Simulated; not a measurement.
Values are calculated unless marked as measured or tabulated.
Pu XCI, configuration [He] 2s2 (the NIST ground configuration). Level of theory: scalar-relativistic Kohn-Sham, PBE, spin-polarised, spherical densities, finite nucleus; Fermi nuclear charge, rms radius 5.8948 fm (a radial shooting solver on a logarithmic mesh with Libxc functionals).

Normalised radial functions P(r) = r R(r), r in bohr:

r,1s,2s
0.0005878,2.2605,0.9161
0.0007065,2.5605,1.0351
0.0008493,2.8928,1.1657
0.001021,3.2585,1.3079
0.001227,3.6576,1.4610
0.001487,4.1084,1.6304
0.001787,4.5698,1.7992
0.002148,5.0537,1.9697
0.002582,5.5504,2.1352
0.003104,6.0457,2.2863
0.003761,6.5403,2.4149
0.004521,6.9667,2.4931
0.005434,7.3152,2.5064
0.006531,7.5499,2.4305
0.007851,7.6325,2.2384
0.009513,7.5172,1.8852
0.01143,7.1845,1.3770
0.01374,6.6228,0.6912
0.01652,5.8454,-0.1635
0.02002,4.8529,-1.1942
0.02406,3.8070,-2.2367
0.02892,2.7681,-3.2174
0.03477,1.8374,-3.9955
0.04179,1.0930,-4.4305
0.05063,0.5521,-4.4134
0.06086,0.2439,-3.9379
0.07316,0.0889,-3.1213
0.08794,0.0257,-2.1628
0.1057,0.0056,-1.2819
0.1281,0.0008,-0.6102
0.154,0.0001,-0.2394
0.1851,0.0000,-0.0723

1s: eigenvalue -134939 eV, 0 radial nodes, <r> = 0.0132 bohr, 90 % of the charge inside 0.0244 bohr. 2s: eigenvalue -34086 eV, 1 radial node at r = 0.0160 bohr, <r> = 0.0536 bohr, 90 % of the charge inside 0.0835 bohr.

Run time: the calculation behind this needed 0.08 s of wall time on one thread (processor not recorded).
